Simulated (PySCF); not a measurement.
Isomers of C4H13NSSi2.

All values: PBE0/pcSseg-1 (PySCF) at GFN2-xTB geometries, gas phase, one conformer each.

Question: Rank by the lowest Hirshfeld charge on any atom, lowest value first.
A. `[CH2:1]=[C:2]([S:3][CH3:4])[Si@H:5]([CH3:6])[SiH2:7][NH2:8]` with C1–C2–S3–C4 -4°, C1–C2–Si5–C6 -129°, C2–Si5–Si7–N8 -171°, Si5–Si7–N8–H -174° and 49°
B. `[CH3:1][S:2][Si@@H:3]1[NH:4][CH2:5][CH2:6][Si@@H:7]1[CH3:8]` with C1–S2–Si3–N4 -78°, S2–Si3–N4–C5 -148°, Si3–N4–C5–C6 48°, N4–C5–C6–Si7 -45°, C5–C6–Si7–C8 149°
C. `[H]/[N:1]=[C:2](\[CH2:3][SiH3:4])[CH2:5][CH2:6][S:7][SiH3:8]` with N1–C2–C3–Si4 -90°, N1–C2–C5–C6 3°, C2–C5–C6–S7 179°, C5–C6–S7–Si8 167°

Answer: A (-0.323 e), B (-0.249 e), C (-0.232 e).

Question: Rank by LUMO energy, highest first.
A. `[H]/[N:1]=[C:2](\[CH2:3][SiH3:4])[CH2:5][CH2:6][S:7][SiH3:8]` with N1–C2–C3–Si4 -90°, N1–C2–C5–C6 3°, C2–C5–C6–S7 179°, C5–C6–S7–Si8 167°
B. `[H]/[N:5]=[CH:4]\[C:2]([CH3:1])([CH3:3])[SiH2:6][S:7][SiH3:8]` with C1–C2–C4–N5 -140°, C1–C2–Si6–S7 60°, C2–Si6–S7–Si8 -179°
C. `[CH3:1][C:2]1([CH3:3])[CH2:4][NH:5][SiH2:6][S:7][SiH2:8]1` with C1–C2–C4–N5 -67°, C2–C4–N5–Si6 -83°, C4–N5–Si6–S7 25°, N5–Si6–S7–Si8 32°
D. `[CH2:1]=[CH:2][Si@@H:3]([CH2:4][CH3:5])[S:6][SiH2:7][NH2:8]` with C1–C2–Si3–C4 -100°, C2–Si3–C4–C5 177°, C2–Si3–S6–Si7 64°, Si3–S6–Si7–N8 -172°, S6–Si7–N8–H -172° and -27°

Answer: C (0.24 eV), A (-0.12 eV), D (-0.43 eV), B (-0.63 eV).

Question: Rank by dipole moment, highest first.
A. `[CH3:1][C:2]1([CH3:3])[CH2:4][NH:5][SiH2:6][S:7][SiH2:8]1` with C1–C2–C4–N5 -67°, C2–C4–N5–Si6 -83°, C4–N5–Si6–S7 25°, N5–Si6–S7–Si8 32°
B. `[CH2:1]=[C:2]([S:3][CH3:4])[Si@H:5]([CH3:6])[SiH2:7][NH2:8]` with C1–C2–S3–C4 -4°, C1–C2–Si5–C6 -129°, C2–Si5–Si7–N8 -171°, Si5–Si7–N8–H -174° and 49°
C. `[CH3:1][S:2][Si@@H:3]1[NH:4][CH2:5][CH2:6][Si@@H:7]1[CH3:8]` with C1–S2–Si3–N4 -78°, S2–Si3–N4–C5 -148°, Si3–N4–C5–C6 48°, N4–C5–C6–Si7 -45°, C5–C6–Si7–C8 149°
D. `[H]/[N:1]=[C:2](\[CH2:3][SiH3:4])[CH2:5][CH2:6][S:7][SiH3:8]` with N1–C2–C3–Si4 -90°, N1–C2–C5–C6 3°, C2–C5–C6–S7 179°, C5–C6–S7–Si8 167°
E. `[CH3:1][C:2]1([CH3:3])[CH2:4][NH:5][Si@H:6]1[S:7][SiH3:8]` with N5–Si6–S7–Si8 -65°, C1–C2–C4–N5 -127°, C2–C4–N5–Si6 11°, C4–N5–Si6–S7 -126°, C1–C2–Si6–N5 123°

Answer: A (3.06 D), D (2.33 D), E (1.98 D), C (1.74 D), B (1.08 D).

All values together:

```csv
SMILES,μ (D),HOMO (eV),LUMO (eV),lowest IAO charge (e),highest IAO charge (e),lowest Hirshfeld charge (e),highest Hirshfeld charge (e)
CC1(C)CN[Si@H]1S[SiH3],1.98,-6.74,-0.19,-0.684 (N),+0.907 (Si),-0.253 (N),+0.352 (Si)
CC1(C)CN[SiH2]S[SiH2]1,3.06,-6.82,0.24,-0.690 (N),+0.833 (Si),-0.240 (N),+0.353 (Si)
C=C(SC)[Si@H](C)[SiH2]N,1.08,-6.21,-0.21,-0.843 (N),+0.611 (Si),-0.323 (N),+0.269 (Si)
C=C[Si@@H](CC)S[SiH2]N,0.96,-7.11,-0.43,-0.845 (N),+0.857 (Si),-0.319 (N),+0.347 (Si)
CS[Si@@H]1NCC[Si@@H]1C,1.74,-6.46,-0.05,-0.701 (C),+0.634 (Si),-0.249 (N),+0.285 (Si)
[H]/N=C\C(C)(C)[SiH2]S[SiH3],1.89,-7.32,-0.63,-0.444 (S),+0.681 (Si),-0.236 (N),+0.314 (Si)
[H]/N=C(\C[SiH3])CCS[SiH3],2.33,-6.65,-0.12,-0.571 (C),+0.616 (Si),-0.232 (N),+0.328 (Si)
```

Conformers: `[CH3:1][C:2]1([CH3:3])[CH2:4][NH:5][Si@H:6]1[S:7][SiH3:8]` with N5–Si6–S7–Si8 -65°, C1–C2–C4–N5 -127°, C2–C4–N5–Si6 11°, C4–N5–Si6–S7 -126°, C1–C2–Si6–N5 123°; `[CH3:1][C:2]1([CH3:3])[CH2:4][NH:5][SiH2:6][S:7][SiH2:8]1` with C1–C2–C4–N5 -67°, C2–C4–N5–Si6 -83°, C4–N5–Si6–S7 25°, N5–Si6–S7–Si8 32°; `[CH2:1]=[C:2]([S:3][CH3:4])[Si@H:5]([CH3:6])[SiH2:7][NH2:8]` with C1–C2–S3–C4 -4°, C1–C2–Si5–C6 -129°, C2–Si5–Si7–N8 -171°, Si5–Si7–N8–H -174° and 49°; `[CH2:1]=[CH:2][Si@@H:3]([CH2:4][CH3:5])[S:6][SiH2:7][NH2:8]` with C1–C2–Si3–C4 -100°, C2–Si3–C4–C5 177°, C2–Si3–S6–Si7 64°, Si3–S6–Si7–N8 -172°, S6–Si7–N8–H -172° and -27°; `[CH3:1][S:2][Si@@H:3]1[NH:4][CH2:5][CH2:6][Si@@H:7]1[CH3:8]` with C1–S2–Si3–N4 -78°, S2–Si3–N4–C5 -148°, Si3–N4–C5–C6 48°, N4–C5–C6–Si7 -45°, C5–C6–Si7–C8 149°; `[H]/[N:5]=[CH:4]\[C:2]([CH3:1])([CH3:3])[SiH2:6][S:7][SiH3:8]` with C1–C2–C4–N5 -140°, C1–C2–Si6–S7 60°, C2–Si6–S7–Si8 -179°; `[H]/[N:1]=[C:2](\[CH2:3][SiH3:4])[CH2:5][CH2:6][S:7][SiH3:8]` with N1–C2–C3–Si4 -90°, N1–C2–C5–C6 3°, C2–C5–C6–S7 179°, C5–C6–S7–Si8 167°.

Timing: 7 timed runs behind this (PBE0/pcSseg-1 NMR shielding; inputs of 21 atoms) took 55 s to 2.5 min of wall time each (median 78 s), on one thread of various Arm Neoverse and Intel Xeon processors. The hosts were shared with other jobs, which can slow a run.
